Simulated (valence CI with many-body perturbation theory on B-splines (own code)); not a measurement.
# Ladder of approximations for Lv34+

Computed by relativistic CI+MBPT: four valence electrons over a frozen Dirac-Fock core [Xe] 4f14 5d10, a basis of 8 s, 8 p, 9 d, 9 f, 6 g, 3 h, 2 i functions for each j, with the one-electron correlation potential Σ1 (screened to all orders), the two-electron term Σ2, the three-electron term Σ3, Breit, model QED; selected single and double excitations, second order for the rest (own B-spline code, finite nucleus).

The last digits are not significant, and no measured levels were compared; by estimate large intervals hold to a few tenths of a per cent, small ones and those within an open d or f shell to about a per cent. Core correlation moves these levels by up to 15000 cm⁻¹, and in measured spectra 5 to 20 % of such shifts remained as error; rates that hang on mixing are uncertain with them. The start configuration was taken from a lighter ion of the sequence.

Each rung adds one term. CI alone is the Dirac-Coulomb CI over the frozen core; QED comes last and gives the full result, which names the levels. Energies are above (5f5/2^4) J=4 on the same rung, in eV.

Levels are named by their leading jj configuration (3d3/2^4 stands for four electrons in 3d with j = 3/2), which in mixed levels can hold well under half, so a name can repeat and another be missing. Letters in brackets count levels of one name in rising energy.

| Level | CI alone |
| --- | --- |
| (5f5/2^4) J=2 | 2.719 |
| (5f5/2^4) J=0 | 8.815 |
| (5f5/2^3 5f7/2) J=5 [a] | 9.081 |
| (5f5/2^3 5f7/2) J=4 [a] | 10.726 |
| (5f5/2^3 5f7/2) J=1 [a] | 11.174 |
| (5f5/2^3 5f7/2) J=6 [a] | 11.935 |
| (5f5/2^3 5f7/2) J=3 [a] | 12.137 |
| (5f5/2^3 5f7/2) J=2 [a] | 12.315 |
| (5f5/2^3 5f7/2) J=7 | 12.649 |
| (5f5/2^3 5f7/2) J=3 [b] | 12.636 |
| (5f5/2^3 5f7/2) J=8 | 13.120 |
| (5f5/2^3 5f7/2) J=2 [b] | 13.476 |
| (5f5/2^3 5f7/2) J=5 [b] | 14.818 |
| (5f5/2^3 5f7/2) J=4 [b] | 16.299 |
| (5f5/2^3 5f7/2) J=1 [b] | 17.328 |
| (5f5/2^3 6s) J=4 | 14.515 |

(1) What do these energies become with core correlation, Breit and QED?

(2) How does the ionisation energy move along the ladder, and which term matters most?

## Answers

(1) (5f5/2^4) J=2 2.687 (-0.0321); (5f5/2^4) J=0 8.652 (-0.1635); (5f5/2^3 5f7/2) J=5 [a] 9.189 (+0.1075); (5f5/2^3 5f7/2) J=4 [a] 10.806 (+0.0798); (5f5/2^3 5f7/2) J=1 [a] 11.310 (+0.1367); (5f5/2^3 5f7/2) J=6 [a] 11.844 (-0.0910); (5f5/2^3 5f7/2) J=3 [a] 12.236 (+0.1000); (5f5/2^3 5f7/2) J=2 [a] 12.344 (+0.0296); (5f5/2^3 5f7/2) J=7 12.371 (-0.2781); (5f5/2^3 5f7/2) J=3 [b] 12.659 (+0.0231); (5f5/2^3 5f7/2) J=8 12.738 (-0.3823); (5f5/2^3 5f7/2) J=2 [b] 13.518 (+0.0423); (5f5/2^3 5f7/2) J=5 [b] 14.636 (-0.1814); (5f5/2^3 5f7/2) J=4 [b] 16.116 (-0.1833); (5f5/2^3 5f7/2) J=1 [b] 17.231 (-0.0979); (5f5/2^3 6s) J=4 17.799 (+3.284).

(2) CI alone 1025.5, + Σ1 1028.6, + Σ2 1032.6, + Σ3 1032.5, + Breit 1032.2, + QED 1032.3 eV. The largest step is Σ2, 4.0 eV.

Timing: the run behind this took 5.3 min of wall time on one thread of Intel Xeon 6975P-C (Granite Rapids). The host was shared with other jobs.
